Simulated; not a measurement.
Coupled-cluster diagnostics for (NaCCH)2 ring (C4H2Na2).

Geometry of the singlet (r2SCAN-D4/def2-SVP):

```
atom   x (Å)   y (Å)   z (Å)
 Na1   0.326   0.479  -1.416
  C2  -1.328   1.290   0.103
  C3  -2.128   1.593   1.006
 Na4  -0.335  -0.487   1.411
  C5   1.322  -1.295  -0.107
  C6   2.131  -1.589  -1.004
  H7  -2.861   1.937   1.719
  H8   2.872  -1.926  -1.713
```

Correlated methods freeze 6 core orbitals; core or outer-core shells of Na are correlated, in sets that lack core-valence functions.

Task: Estimate the CCSD(T) correlation energy, the shares of MP2 and (T), T1 and the reference's ⟨S²⟩ for: charge 0, singlet, own geometry in def2-TZVPP; and the rough time on 4 threads of Intel Xeon on a shared host.

Result: 
| state | basis | correlation (eV) | MP2 share (%) | (T) share (%) | T1 | ⟨S²⟩ (pure) | wall time |
| --- | --- | --- | --- | --- | --- | --- | --- |
| charge 0, singlet, own geometry | def2-TZVPP | -27.953 | 93.4 | 4.1 | 0.012 | 0.00 (0.00) | 4.4 min |
Customary marks for T1 are 0.02 (closed shells), 0.045 (open shells) and about 0.05 (3d metals). T1 stays under 0.02 throughout.
